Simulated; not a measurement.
Results of a calculation; reference values are marked as such.
Task: Species: Fm35+. Configuration: [Kr] 4d10 4f14 5s2 5p3. Level of theory: non-relativistic Kohn-Sham, LB94 model potential, spin-polarised, spherical densities, point nucleus; open shells are filled with parallel spins first (spin-orbit coupling, left out, can overturn this in heavy ions); relativity is left out, which matters for an element this heavy (a radial shooting solver on a logarithmic mesh with Libxc functionals). Some entries of the table are withheld. Estimate them.

| orbital | occ. | eigenvalue (eV) | r(max) (bohr) | <1/r> (bohr^-1) |
|---|---|---|---|---|
| 1s up | 1 | -120844.7 | 0.01004 | 99.48 |
| 1s down | 1 | -120844.6 | 0.01004 | 99.48 |
| 2s up | 1 | -22261.96 | 0.05414 | 23.69 |
| 2s down | 1 | -22261.36 | 0.05415 | 23.69 |
| 2p up | 3 | -21645.82 | 0.04185 | 23.75 |
| 2p down | 3 | -21644.76 | 0.04185 | 23.75 |
| 3s up | 1 | -6582.434 | 0.1454 | 9.417 |
| 3s down | 1 | -6581.735 | 0.1454 | 9.416 |
| 3p up | 3 | -6273.625 | 0.1360 | 9.392 |
| 3p down | 3 | -6272.823 | 0.1360 | 9.392 |
| 3d up | 5 | -5695.782 | 0.1055 | 9.356 |
| 3d down | 5 | -5695.134 | 0.1055 | 9.356 |
| 4s up | 1 | -2505.053 | 0.3124 | 4.372 |
| 4s down | 1 | -2504.905 | 0.3126 | 4.367 |
| 4p up | 3 | -2357.070 | 0.3081 | 4.310 |
| 4p down | 3 | -2356.935 | 0.3083 | 4.305 |
| 4d up | 5 | -2080.392 | 0.2938 | 4.188 |
| 4d down | 5 | -2080.338 | 0.2939 | 4.184 |
| 4f up | 7 | -1695.880 | 0.2427 | 4.006 |
| 4f down | 7 | -1695.738 | 0.2426 | 4.003 |
| 5s up | 1 | -1276.997 | 0.5967 | 2.331 |
| 5s down | 1 | -1275.827 | 0.5948 | 2.346 |
| 5p up | 3 | -1210.219 | 0.6041 | 2.278 |
| 5p down | 0 | -1208.825 | 0.6019 | 2.294 |
| 5d up | 0 | -1088.707 | 0.6170 | 2.174 |
| 5d down | 0 | -1087.012 | 0.6142 | 2.191 |
| 6s up | 0 | (1) | (2) | 1.472 |
| 6s down | 0 | (3) | (4) | 1.466 |

Result: 
(1) 6s up eigenvalue (eV): -787.3719
(2) 6s up r(max) (bohr): 0.9967
(3) 6s down eigenvalue (eV): -784.2373
(4) 6s down r(max) (bohr): 0.9965

The calculation behind this took 0.21 s on one thread (processor not recorded).
